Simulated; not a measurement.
Reactions of BClF2, SMILES `FB(F)Cl`.

Isolated molecules relaxed with PBE0-D4/def2-TZVP; ΔE leaves out vibrations. CCSD(T)/CBS adds triple-zeta CCSD(T) − MP2 to the extrapolated MP2 energy (def2 sets, frozen cores). This one scheme is used for every species, atoms too. DFT in def2-TZVPP. No spin–orbit coupling; open shells (•) take unrestricted orbitals. Spin–orbit coupling would lower the free atoms: a little for B, Cl, F. Bonds to Se are less sure, by a few kJ/mol each and by 10 to 20 or more in all where they break to atoms, as the def2 sets lack core-valence functions. Scalar relativity is left out up to krypton. Each species was taken in one conformer, which may not be the lowest.

| reaction | CCSD(T)/CBS(def2) (kcal/mol) |
| --- | --- |
| `FB(F)Cl` + `C#N` → `N#CB(F)Cl` + H–F | 25.4 |
| `FB(F)Cl` + H₂S → `FB(S)Cl` + H–F | 16.7 |
| `FB(F)Cl` + NH₃ → `NB(F)Cl` + H–F | 3.9 |
| `FB(F)Cl` + `N=C=O` → `O=C=NB(F)Cl` + H–F | 8.7 |
| `FB(F)Cl` + `O[SiH3]` → `FB(Cl)O[SiH3]` + H–F | ? |
| `FB(F)Cl` → B• + Cl• + 2 F• | 419.1 |
| `FB(F)Cl` + H₂S → `FB(F)S` + HCl | 3.4 |
| `FB(F)Cl` + `C=N` → `C=NB(F)F` + HCl | ? |
| `FB(F)Cl` + HCl → `FB(Cl)Cl` + H–F | 14.2 |
| `FB(F)Cl` + H₂Se → `FB(Cl)[SeH]` + H–F | ? |

Fill in the missing values. (An estimate is asked.)

The program gave: `FB(F)Cl` + `O[SiH3]` → `FB(Cl)O[SiH3]` + H–F: +0.5 kcal/mol; `FB(F)Cl` + `C=N` → `C=NB(F)F` + HCl: +2.8 kcal/mol; `FB(F)Cl` + H₂Se → `FB(Cl)[SeH]` + H–F: +18.0 kcal/mol.

Largest T1 diagnostic: 0.018, for `N=C=O`.

Wall-clock times of runs on species here (2 to 8 atoms): PBE0-D4/def2-TZVPP single point (19 runs), 0.15 to 5.5 s each; PBE0-D4/def2-TZVP vibrational analysis (19 runs), 1.2 s to 3.7 min each. They ran on 2 to 4 threads of various AMD EPYC and Arm Neoverse processors (where recorded). Some hosts were shared, so the times are rough. The program was a development build.
